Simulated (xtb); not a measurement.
xtb input (GFN1-xTB):

```bash
xtb mol.xyz --gfn 1 --sp --chrg -1 --uhf 0
```
mol.xyz:
```
17

C      2.82748433    -0.02553496     0.51953316
C      1.68602300     0.58615309    -0.29430073
C      0.30340711     0.01517412     0.03501591
C     -0.82427356     0.62394203    -0.77556287
C     -2.05243051     0.14696739    -0.50674466
C     -2.42292659    -0.92795738     0.51450513
H      3.79979994     0.40695600     0.25834617
H      2.67158017     0.12880057     1.59234877
H      2.88961111    -1.10677759     0.35788584
H      1.65292829     1.67029135    -0.14312899
H      1.86758468     0.44558036    -1.36506368
H      0.13819983     0.15147974     1.12372899
H      0.35490301    -1.08387481    -0.10794803
H     -2.92005044     0.53777946    -1.05178131
H     -2.13808332    -0.64861316     1.53954771
H     -3.50171068    -1.12882607     0.52406141
H     -1.91846521    -1.88526150     0.31732736
```

End of the output:

```
         :::::::::::::::::::::::::::::::::::::::::::::::::::::
         ::                     SUMMARY                     ::
         :::::::::::::::::::::::::::::::::::::::::::::::::::::
         :: total energy             -18.736624066965 Eh    ::
         :: gradient norm              0.034385486879 Eh/a0 ::
         :: HOMO-LUMO gap              3.271061475915 eV    ::
         ::.................................................::
         :: SCC energy               -18.994905476673 Eh    ::
         :: -> electrostatic           0.116111174592 Eh    ::
         :: repulsion energy           0.264018418016 Eh    ::
         :: dispersion energy         -0.005737008308 Eh    ::
         :: halogen bond corr.         0.000000000000 Eh    ::
         :: add. restraining           0.000000000000 Eh    ::
         :: total charge              -1.000000000000 e     ::
         :::::::::::::::::::::::::::::::::::::::::::::::::::::

           -------------------------------------------------
          |                Property Printout                |
           -------------------------------------------------

    * Orbital Energies and Occupations

         #    Occupation            Energy/Eh            Energy/eV
      -------------------------------------------------------------
         1        2.0000           -0.4933058             -13.4235
       ...           ...                  ...                  ...
         6        2.0000           -0.3816100             -10.3841
         7        2.0000           -0.3712268             -10.1016
         8        2.0000           -0.3482607              -9.4767
         9        2.0000           -0.3391338              -9.2283
        10        2.0000           -0.3371600              -9.1746
        11        2.0000           -0.3251057              -8.8466
        12        2.0000           -0.3051354              -8.3032
        13        2.0000           -0.2911350              -7.9222
        14        2.0000           -0.2852186              -7.7612
        15        2.0000           -0.2848660              -7.7516
        16        2.0000           -0.2362784              -6.4295
        17        2.0000           -0.1637558              -4.4560
        18        2.0000           -0.1104054              -3.0043 (HOMO)
        19                          0.0098038               0.2668 (LUMO)
        20                          0.0240573               0.6546
        21                          0.0506613               1.3786
        22                          0.0598463               1.6285
        23                          0.0669469               1.8217
        24                          0.0786631               2.1405
        25                          0.0968924               2.6366
        26                          0.1124474               3.0598
        27                          0.1182495               3.2177
        28                          0.1324766               3.6049
        29                          0.1447534               3.9389
       ...                                ...                  ...
        46                          0.8021497              21.8276
      -------------------------------------------------------------
                  HL-Gap            0.1202093 Eh            3.2711 eV
             Fermi-level           -0.0503008 Eh           -1.3688 eV

  Mulliken/CM5 charges         n(s)   n(p)   n(d)
     1C    -0.08593 -0.23560   1.006  3.080  0.000
     2C    -0.04129 -0.15234   1.026  3.015  0.000
     3C     0.01657 -0.08408   1.016  2.967  0.000
     4C    -0.50757 -0.52046   1.335  3.173  0.000
     5C    -0.06351 -0.12156   1.033  3.030  0.000
     6C    -0.09025 -0.23469   1.004  3.086  0.000
     7H    -0.01160  0.03875   1.012  0.000  0.000
     8H     0.00244  0.05353   0.998  0.000  0.000
     9H     0.00241  0.05350   0.998  0.000  0.000
    10H    -0.01043  0.04441   1.010  0.000  0.000
    11H    -0.01045  0.04439   1.010  0.000  0.000
    12H    -0.03022  0.02425   1.030  0.000  0.000
    13H    -0.03018  0.02429   1.030  0.000  0.000
    14H    -0.07292 -0.01894   1.073  0.000  0.000
    15H    -0.01538  0.03531   1.015  0.000  0.000
    16H    -0.03646  0.01378   1.036  0.000  0.000
    17H    -0.01524  0.03546   1.015  0.000  0.000

Wiberg/Mayer (AO) data.
largest (>0.10) Wiberg bond orders for each atom

 ---------------------------------------------------------------------------
     #   Z sym  total        # sym  WBO       # sym  WBO       # sym  WBO
 ---------------------------------------------------------------------------
     1   6 C    3.991 --     2 C    1.010     7 H    0.989     9 H    0.988
                             8 H    0.988
     2   6 C    3.981 --     1 C    1.010     3 C    0.988    10 H    0.979
                            11 H    0.979
     3   6 C    3.964 --     4 C    0.996     2 C    0.988    12 H    0.964
                            13 H    0.964
     4   6 C    3.148 --     5 C    1.950     3 C    0.996
     5   6 C    3.947 --     4 C    1.950     6 C    0.971    14 H    0.970
     6   6 C    3.973 --    16 H    0.990    17 H    0.980    15 H    0.980
                             5 C    0.971
     7   1 H    1.012 --     1 C    0.989
     8   1 H    1.013 --     1 C    0.988
     9   1 H    1.013 --     1 C    0.988
    10   1 H    1.032 --     2 C    0.979
    11   1 H    1.032 --     2 C    0.979
    12   1 H    1.016 --     3 C    0.964
    13   1 H    1.016 --     3 C    0.964
    14   1 H    1.034 --     5 C    0.970
    15   1 H    1.016 --     6 C    0.980
    16   1 H    1.017 --     6 C    0.990
    17   1 H    1.016 --     6 C    0.980
 ---------------------------------------------------------------------------

Topologies differ in total number of bonds
Writing topology from bond orders to xtbtopo.mol

 dipole moment from electron density (au)
     X       Y       Z
   1.5520  -1.1052   1.3885  total (Debye):    5.992

           -------------------------------------------------
          | TOTAL ENERGY              -18.736624066965 Eh   |
          | GRADIENT NORM               0.034385486879 Eh/α |
          | HOMO-LUMO GAP               3.271061475915 eV   |
           -------------------------------------------------

------------------------------------------------------------------------
------------------------------------------------------------------------
 total:
Note: The following floating-point exceptions are signalling: IEEE_DENORMAL
normal termination of xtb
 SCF:
```
